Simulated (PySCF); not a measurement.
**NQR parameters of Hg(SiH3)2 (SMILES [SiH3][Hg][SiH3])**

Bonds: Hg1-Si2 2.508 Å, Hg1-Si6 2.509 Å. Si2 carries H3, H4, H5; Si6 carries H7, H8, H9.

Method: field gradients with picture change at PBE0/pcSseg-1 (x2c-TZVPall-2c with s functions decontracted on Hg), 2c X2C, spin–orbit coupling included (SNSO), gas phase, finite nuclei, structure from PBE0-D3(BJ)/def2-SVP; PySCF 2.14 with density-fitted X2C routines.

Quadrupole moments (barn): 201Hg 0.387. Density functionals give field gradients at transition metals only roughly, most of all for d10 centres.

Q: Give Vzz, the asymmetry η and eQq/h.

A: 
```csv
nucleus,atoms,Vzz (au),η,eQq/h (MHz)
201Hg,Hg1,-13.804,0.00,-1255.2
```

Q: Where would the pure NQR of 201Hg at Hg1 lie?

A: I = 3/2: ν = ½|eQq/h|(1 + η²/3)^½ = 628 MHz, an estimate for the free molecule; solids mostly lie some per cent lower.

Q: What do the heavy atoms' gradients become without picture change?

A: 
```tsv
atoms	with picture change	without
Hg1	-13.804	-16.787
```

Vzz in au. Without picture change the untransformed operator acts on decoupled orbitals, whose amplitude near the nucleus is too large.

Timing: the PySCF run behind this (9 atoms in its input) took 3 min of wall time on one thread of Intel Xeon Platinum 8488C, with a peak memory of 1.4 GiB. The host was shared with other jobs.
